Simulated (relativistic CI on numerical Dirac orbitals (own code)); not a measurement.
## Inner-shell lines of Au LXVIII

Method of calculation: Dirac-Coulomb-Breit CI, orbitals from a KLI potential per configuration, QED by a radiative potential, valence Slater integrals scaled by 0.9 (own radial code, finite nucleus).

Configurations in the expansion (outside the closed core 2s2 2p6): 1s2.3s2, 1s.3s2.3p, 1s.3s2.4p, 1s.3s.3p.4p, 1s2.3s.3p, 1s.3s.3p2. Levels of other configurations are missing.

The table holds the strongest lines. The upper levels have an inner-shell vacancy. Auger decay, open to those above the ionisation limit, is not computed, and radiative decays to configurations outside the model are missing too. Absolute energies can be off by a few tenths of a per cent, and at this charge the scaling can make term splittings too narrow, so close lines can change order. LS names give the leading component, which can be well under half, for lower levels too. Brackets number the levels in order of energy.

| E (eV) | Upper | Lower | A (s⁻¹) | gA (s⁻¹) |
| --- | --- | --- | --- | --- |
| 78647.5 | 1s.3s.3p2 5P_1 [8] | 1s2.3s.3p 3P°_1 [3] | 3.02e+15 | 9.06e+15 |
| 78651.6 | 1s.3s.3p2 5P_2 [12] | 1s2.3s.3p 3P°_2 [4] | 1.73e+15 | 8.64e+15 |
| 78655.6 | 1s.3s.3p2 3D_2 [15] | 1s2.3s.3p 1P°_1 [5] | 1.26e+15 | 6.32e+15 |
| 78664.9 | 1s.3s2.3p 3P°_1 [6] | 1s2.3s2 1S_0 [1] | 3.28e+15 | 9.83e+15 |
| 78665.7 | 1s.3s.3p2 3D_3 [13] | 1s2.3s.3p 3P°_2 [4] | 3.11e+15 | 2.18e+16 |
| 78670.6 | 1s.3s.3p2 1P_1 [17] | 1s2.3s.3p 1P°_1 [5] | 3.15e+15 | 9.44e+15 |
| 78674.0 | 1s.3s.3p2 3P_1 [14] | 1s2.3s.3p 3P°_2 [4] | 2.88e+15 | 8.64e+15 |
| 78685.2 | 1s.3s.3p2 1D_2 [18] | 1s2.3s.3p 1P°_1 [5] | 1.98e+15 | 9.88e+15 |
| 78685.3 | 1s.3s.3p2 3P_0 [9] | 1s2.3s.3p 3P°_1 [3] | 5.48e+15 | 5.48e+15 |
| 79162.0 | 1s.3s.3p2 3P_1 [14] | 1s2.3s.3p 3P°_1 [3] | 1.82e+15 | 5.46e+15 |
| 79178.6 | 1s.3s.3p2 3P_1 [14] | 1s2.3s.3p 3P°_0 [2] | 4.98e+15 | 1.49e+16 |
| 79181.6 | 1s.3s.3p2 5P_3 [20] | 1s2.3s.3p 3P°_2 [4] | 1.88e+15 | 1.31e+16 |
| 79182.5 | 1s.3s.3p2 3D_2 [15] | 1s2.3s.3p 3P°_1 [3] | 5.56e+15 | 2.78e+16 |
| 79196.2 | 1s.3s.3p2 3P_0 [16] | 1s2.3s.3p 3P°_1 [3] | 6.47e+15 | 6.47e+15 |
| 79197.5 | 1s.3s.3p2 1P_1 [17] | 1s2.3s.3p 3P°_1 [3] | 3.75e+15 | 1.12e+16 |
| 79202.2 | 1s.3s2.3p 1P°_1 [11] | 1s2.3s2 1S_0 [1] | 6.75e+15 | 2.03e+16 |
| 79206.2 | 1s.3s.3p2 1P_1 [23] | 1s2.3s.3p 1P°_1 [5] | 8.70e+15 | 2.61e+16 |
| 79211.9 | 1s.3s.3p2 3P_2 [21] | 1s2.3s.3p 3P°_2 [4] | 8.99e+15 | 4.50e+16 |
| 79213.0 | 1s.3s.3p2 3P_2 [24] | 1s2.3s.3p 1P°_1 [5] | 1.82e+15 | 9.12e+15 |
| 79228.8 | 1s.3s.3p2 3S_1 [22] | 1s2.3s.3p 3P°_2 [4] | 4.25e+15 | 1.28e+16 |
| 82369.7 | 1s.3s.3p.4p 3D_2 [30] | 1s2.3s.3p 3P°_1 [3] | 1.22e+15 | 6.12e+15 |
| 82401.2 | 1s.3s.3p.4p 3D_3 [44] | 1s2.3s.3p 3P°_2 [4] | 1.22e+15 | 8.55e+15 |
| 82592.2 | 1s.3s.3p.4p 3D_2 [39] | 1s2.3s.3p 3P°_1 [3] | 1.41e+15 | 7.03e+15 |
| 82594.5 | 1s.3s.3p.4p 3D_1 [40] | 1s2.3s.3p 3P°_1 [3] | 2.19e+15 | 6.56e+15 |
| 82603.5 | 1s.3s.3p.4p 3D_1 [37] | 1s2.3s.3p 3P°_0 [2] | 2.43e+15 | 7.28e+15 |
| 82612.3 | 1s.3s.3p.4p 3P_2 [53] | 1s2.3s.3p 3P°_2 [4] | 1.39e+15 | 6.95e+15 |
| 82616.2 | 1s.3s.3p.4p 5P_3 [54] | 1s2.3s.3p 3P°_2 [4] | 1.30e+15 | 9.09e+15 |
| 82621.5 | 1s.3s.3p.4p 3P_1 [55] | 1s2.3s.3p 3P°_2 [4] | 2.57e+15 | 7.72e+15 |
| 82624.2 | 1s.3s.3p.4p 3D_2 [60] | 1s2.3s.3p 1P°_1 [5] | 1.24e+15 | 6.20e+15 |
| 82630.8 | 1s.3s2.4p 1P°_1 [35] | 1s2.3s2 1S_0 [1] | 2.69e+15 | 8.08e+15 |
| 82631.1 | 1s.3s.3p.4p 3D_2 [43] | 1s2.3s.3p 3P°_1 [3] | 1.32e+15 | 6.62e+15 |
| 82635.4 | 1s.3s.3p.4p 1P_1 [63] | 1s2.3s.3p 1P°_1 [5] | 2.22e+15 | 6.66e+15 |
| 82635.4 | 1s.3s.3p.4p 3D_3 [56] | 1s2.3s.3p 3P°_2 [4] | 1.04e+15 | 7.28e+15 |
| 82641.1 | 1s.3s.3p.4p 3P_2 [64] | 1s2.3s.3p 1P°_1 [5] | 1.04e+15 | 5.21e+15 |
| 82641.3 | 1s.3s.3p.4p 3P_2 [58] | 1s2.3s.3p 3P°_2 [4] | 1.12e+15 | 5.58e+15 |

The calculation behind this needed 0.36 s (wall time) on one thread (processor not recorded).
